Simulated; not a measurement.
Consider the ligand exchange at the Si–O bond: `CO[SiH](N)O` + NH₃ → `CO[SiH](N)N` + H₂O.

Program: an electronic-structure code. Geometries: PBE0-D4/def2-TZVP. ΔE: electronic, gas phase. CCSD(T)/CBS adds triple-zeta CCSD(T) − MP2 to the extrapolated MP2 energy (def2 sets, frozen cores). This one scheme is used for every species. Functionals use def2-TZVPP. One conformer a species, not always the lowest.

Q: Is it downhill or uphill in electronic energy at CCSD(T)/CBS, and by how much? (An estimate is asked.)

A: Computed: Uphill: ΔE = +43.1 kJ/mol.

Q: What do these levels give: PBE-D4, r2SCAN-D4, SCS-MP2/def2-TZVPP, CCSD/def2-TZVPP, SCS-MP2/def2-QZVPP, HF/CBS(def2)? (Best estimate.)

A: the program gave: PBE-D4 41.8, r2SCAN-D4 47.2, SCS-MP2/def2-TZVPP 46.5, CCSD/def2-TZVPP 46.4, SCS-MP2/def2-QZVPP 45.2, HF/CBS(def2) 54.1 kJ/mol.

Largest T1 diagnostic among the species: 0.011.

The D4 term adds −4.1 kJ/mol with B3LYP and −2.4 kJ/mol with PBE0; it sums over pairs of atoms, weighted by their polarisabilities, and B3LYP, whose exchange is more repulsive, gets the larger term. In def2-TZVPP, CCSD(T) changes the Hartree–Fock value by −8.4 kJ/mol (the triples alone add −0.9 kJ/mol) and MP2 changes it by −9.6 kJ/mol.

B3LYP here is the variant with VWN-RPA as its local correlation; programs differ in this.

Wall times of runs on species here (3 to 13 atoms): PBE0-D4/def2-TZVPP single point (4 runs), 0.2 to 15 s each on 2 to 4 threads, plus one NVIDIA H100 GPU for one of the runs; MP2/def2-QZVPP single point (2 runs), 20 to 39 s each on 2 to 4 threads, plus one NVIDIA H100 GPU for one of the runs. They ran on AMD EPYC 7R13 or Arm Neoverse V1 (where recorded). Some hosts and some GPUs were shared, and the program was a development build.
